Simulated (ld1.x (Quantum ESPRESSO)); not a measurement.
## Scattering properties, TM potential for Ge

ld1.x (Quantum ESPRESSO) 7.5 input, shortened:

```
&input
   title='Ge', zed=32., rel=2, dft='PBE', iswitch=3,
   config='[Ar] 3d10 4s1 4p3', rel_dist='average'
 /
 &inputp
   pseudotype=2, tm=.true., lloc=-2, rcloc=0.70,
   nlcc=.true., new_core_ps=.true., rcore=0.60
 /
3
3S  1  0   2.00   0.00  0.80  0.80  0.0
3P  2  1   6.00   0.00  0.85  0.85  0.0
3D  3  2  10.00   0.00  0.70  0.70  0.0
 &test
   configts(1)='3s2 3p6 3d10 4s1 4p3'
 /
```

Open shells are filled in proportion to 2j + 1 (rel_dist='average').

Occupied shells without a wave of their own: 4p, 4s. They enter only through the test configuration that unscreens the potential, and ld1.x also counts them in the model core charge.

The phase is arctan(r·u′/u) with u = r·R(r), unwrapped; energies in Ry, scanned from -15 to 5 Ry. A pole is an energy at which the radial function vanishes at the test radius. The pseudo phase is shifted by a multiple of π to meet the all-electron one at the reference energy, and phase errors are pseudo minus all-electron; the curves can meet again beyond the range given. Levels narrower than the energy grid can be missing from the lists of poles.

Q: For each channel, where are the poles, and over which energies does the pseudopotential scatter like the atom?

A:

```tsv
channel	radius (bohr)	reference energy (Ry)	poles, all-electron	poles, pseudo	unbroken range about the reference energy with phases within 0.05 rad	phase error 1 Ry above the reference energy (rad)
s	0.95	-12.51	-8.78	-8.81	the whole range	-0.000
p1/2	0.95	-8.84	-4.96	-4.97	the whole range	-0.000
p3/2	0.95	-8.52	-4.44	-4.46	the whole range	-0.000
d3/2	0.95	-2.31	1.55	1.59	the whole range	+0.001
d5/2	0.95	-2.26	1.64	1.68	the whole range	+0.001
```

A Bessel basis up to 400 Ry misses an occupied level by 0.04 Ry, so cutoffs and ghosts were not judged. ld1.x takes every shell without a wave as core, so the model core holds the 4p, 4s electrons as well and exchange and correlation see them twice. This cancels in the reference configuration, but the file is broken for other ones, and its errors say nothing about a proper core correction.

Phases in the s channel:

| E (Ry) | all-electron | pseudo |
| --- | --- | --- |
| -15.00 | 0.167 | 0.162 |
| -14.52 | -0.172 | -0.177 |
| -14.04 | -0.519 | -0.521 |
| -13.56 | -0.804 | -0.805 |
| -13.08 | -1.012 | -1.012 |
| -12.60 | -1.159 | -1.159 |
| -12.12 | -1.264 | -1.264 |
| -11.64 | -1.343 | -1.343 |
| -11.16 | -1.403 | -1.403 |
| -10.68 | -1.451 | -1.451 |
| -10.20 | -1.489 | -1.490 |
| -9.72 | -1.521 | -1.522 |
| -9.24 | -1.548 | -1.549 |
| -8.76 | -1.572 | -1.573 |
| -8.28 | -1.592 | -1.594 |
| -7.80 | -1.611 | -1.612 |
| -7.32 | -1.627 | -1.629 |
| -6.84 | -1.642 | -1.644 |
| -6.36 | -1.656 | -1.658 |
| -5.88 | -1.669 | -1.671 |
| -5.40 | -1.681 | -1.684 |
| -4.92 | -1.692 | -1.696 |
| -4.44 | -1.704 | -1.707 |
| -3.96 | -1.714 | -1.718 |
| -3.48 | -1.724 | -1.729 |
| -3.00 | -1.734 | -1.740 |
| -2.52 | -1.744 | -1.750 |
| -2.04 | -1.754 | -1.761 |
| -1.56 | -1.764 | -1.771 |
| -1.08 | -1.774 | -1.782 |
| -0.60 | -1.784 | -1.793 |
| -0.12 | -1.794 | -1.804 |
| 0.36 | -1.804 | -1.816 |
| 0.84 | -1.815 | -1.828 |
| 1.32 | -1.826 | -1.840 |
| 1.80 | -1.837 | -1.853 |
| 2.28 | -1.849 | -1.867 |
| 2.76 | -1.861 | -1.881 |
| 3.24 | -1.874 | -1.897 |
| 3.72 | -1.888 | -1.914 |
| 4.20 | -1.902 | -1.932 |
| 4.68 | -1.918 | -1.951 |

Cost: the calculation behind this needed 1.7 s of wall time on one thread (processor not recorded).
